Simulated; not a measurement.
Basis-set extrapolation for C2H6AlClO (`C[CH2][Al]([OH])[Cl]`) (PBE0-D4/def2-TZVP geometry, frozen core). Multiplicity 1, RHF reference.

```tsv
	def2-TZVPP	def2-QZVPP
HF	-855.741738	-855.769096
MP2 correlation	-0.857957	-0.926077
CCSD(T) correlation	-0.938093	not run
```

Energies in hartree. Use E(X) = E(∞) + A·exp(−7.88·√X) for Hartree–Fock and E(X) = E(∞) + B·X^(−2.97) for correlation, with X = 3 and 4, and add CCSD(T) minus MP2 of the smaller set to the MP2 limit.

Question: What is the CCSD(T) energy at the basis-set limit?

Answer: HF limit: -855.769096 + (-0.027358) × 0.13774 = -855.77286. MP2 limit: -0.926077 + (-0.068120) × 0.74074 = -0.97654. Higher-order term: -0.938093 − (-0.857957) = -0.08014. Total: -856.82954 hartree, 393.1 kJ/mol below CCSD(T)/def2-TZVPP.

Wall times of runs on this molecule (11 atoms): PBE0-D4/def2-TZVPP single point, 3 s; CCSD(T)/def2-TZVPP single point, 2.5 min. They ran on 4 threads of Arm Neoverse V2. The hosts were shared with other jobs. The program was a development build.
